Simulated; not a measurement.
Species: P+. Configuration: [He] 2s2 2p5 3s2 3p2 3d1 (not the ground configuration). Method: scalar-relativistic Kohn-Sham, BLYP, spin-polarised, spherical densities, finite nucleus; open shells are filled with parallel spins first; Fermi nuclear charge, rms radius 3.1889 fm; computed with a radial shooting solver on a logarithmic mesh with Libxc functionals.

Normalised radial functions P(r) = r R(r), r in bohr:

| r | 3s up | 3s down |
|---|---|---|
| 0.006477 | 0.0639 | 0.0635 |
| 0.00974 | 0.0912 | 0.0906 |
| 0.01453 | 0.1258 | 0.1250 |
| 0.02168 | 0.1669 | 0.1658 |
| 0.03234 | 0.2078 | 0.2065 |
| 0.04824 | 0.2326 | 0.2311 |
| 0.07197 | 0.2127 | 0.2113 |
| 0.1074 | 0.1121 | 0.1113 |
| 0.1602 | -0.0857 | -0.0854 |
| 0.2389 | -0.3233 | -0.3216 |
| 0.3565 | -0.4294 | -0.4281 |
| 0.5361 | -0.1965 | -0.1988 |
| 0.7997 | 0.3405 | 0.3347 |
| 1.193 | 0.8018 | 0.7910 |
| 1.78 | 0.7804 | 0.7748 |
| 2.655 | 0.3882 | 0.4022 |
| 3.961 | 0.0903 | 0.1031 |
| 5.909 | 0.0076 | 0.0101 |
| 8.815 | 0.0002 | 0.0002 |
| 13.15 | 0.0000 | 0.0000 |

3s up: eigenvalue -29.241 eV, 2 radial nodes at r = 0.137, 0.631 bohr, <r> = 1.66 bohr, 90 % of the charge inside 2.49 bohr. 3s down: eigenvalue -26.335 eV, 2 radial nodes at r = 0.137, 0.633 bohr, <r> = 1.69 bohr, 90 % of the charge inside 2.54 bohr.

Empty levels of this run are not shown, since the potential may be unsettled where no density lies.

Timing: the calculation behind this needed 0.3 s of wall time on one thread of Arm Neoverse N1. The host was shared, so the time is rough.
